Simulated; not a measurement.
PBE against PBE0 for [borazine]+. Each level is taken at its own relaxed geometries (where no basis is named, def2-TZVP; DFT functionals carry a dispersion term only where D3 is named).

The structure compared is the lowest at PBE0 among those that both levels reach and that pass the checks made (modes over 15 cm⁻¹, clear bonding, no singlet with degenerate open orbitals and, where defined, T1 under 0.022 for singlets or 0.03 for open shells and <S²> within 0.1 of the pure value). Its geometry at PBE:

```xyz
12

B      1.0519    -1.0780    -0.2107
N      1.3412     0.2551     0.2721
B      0.3627     1.3480     0.3513
N     -1.0206     1.0202     0.2759
B     -1.3979    -0.2618    -0.2155
N     -0.3739    -1.3127    -0.2785
H      1.8755    -1.9145    -0.3938
H      2.2920     0.4387     0.6094
H      0.7500     2.4867     0.3630
H     -1.7053     1.7751     0.2597
H     -2.4864    -0.4711    -0.6832
H     -0.6893    -2.2858    -0.3498
```
Charge +1, spin multiplicity 2.

```csv
quantity,PBE,r2SCAN,B3LYP (VWN5),PBE0
quartet above doublet (kcal/mol),101.2,97.0,104.4,(withheld)
mean B–H bond of the doublet (Å),1.198,1.188,1.181,(withheld)
shortest N–B bond of the doublet (Å),1.424,1.415,1.412,(withheld)
longest N–B bond of the doublet (Å),1.469,1.476,1.496,(withheld)
mean N–H bond of the doublet (Å),1.023,1.016,1.016,(withheld)
highest mode of the doublet (cm⁻¹),3502,3578,3568,(withheld)
harmonic zero-point energy of the doublet (kcal/mol),54.49,55.74,56.00,(withheld)
```

Estimate the withheld PBE0 values from the levels shown.


- quartet above doublet (kcal/mol), PBE0: 101.3
- mean B–H bond of the doublet (Å), PBE0: 1.184
- shortest N–B bond of the doublet (Å), PBE0: 1.393
- longest N–B bond of the doublet (Å), PBE0: 1.498
- mean N–H bond of the doublet (Å), PBE0: 1.015
- highest mode of the doublet (cm⁻¹), PBE0: 3594
- harmonic zero-point energy of the doublet (kcal/mol), PBE0: 56.49

PBE − PBE0: quartet above doublet (kcal/mol) -0.1; mean B–H bond of the doublet (Å) +0.014; shortest N–B bond of the doublet (Å) +0.030; longest N–B bond of the doublet (Å) -0.029; mean N–H bond of the doublet (Å) +0.008; highest mode of the doublet (cm⁻¹) -92; harmonic zero-point energy of the doublet (kcal/mol) -2.00.

Energy differences are electronic, without zero-point terms. Open shells are unrestricted. Only some starts were tried; other isomers or loose complexes may lie lower. Modes are matched by rank, not by symmetry. The multiplicity alone is fixed; the levels may sit in different spatial states. 

PBE0 is itself an approximate functional, so these are differences between two approximations. Differences are taken before rounding.
Like structures have the same bonds, angles within 12° and torsions within 30°; open shells and d-metal species must also agree within 0.045 Å and 12 % in the top mode, and such a diatomic may not be both longer by over 0.015 Å and stiffer by over 3 % at one level, to screen out the grossest mismatches of electronic state.
Bonds are judged by distance (1.2 times the sum of covalent radii, 1.32 for bridging hydrogen, 1.5 where pieces are held stiffly; atoms across a flat four-ring of two O, N, S or halogen bridges, and doubly bridged s-block atoms, are not joined).
